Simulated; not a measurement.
Harmonic frequencies (cm⁻¹) at PBE0-D4/def2-TZVP from the program: 43, 57, 63, 167, 272, 332, 432, 611, 643, 662, 757, 769, 850, 861, 901, 915, 917, 973, 981, 990, 1107, 2220, 2238, 2262, 2276, 3910, 3917.

Each molecule was computed in one conformer, which needn't be the lowest.

Q: Which molecule is it?
A. `O[SiH](O)O[SiH3]`
B. `O[SiH2][SiH](O)O`
C. `C[SiH2][SiH2]Cl`
D. `O[SiH2]O[SiH2]O`

A: D.

Wall-clock times of runs on species here: PBE0-D4/def2-TZVP vibrational analysis (4 runs), 2.5 to 7.8 min each. They ran on 2 to 4 threads of Arm Neoverse V2 or Intel Xeon Platinum 8259CL (where recorded). Some shared hosts; development build.
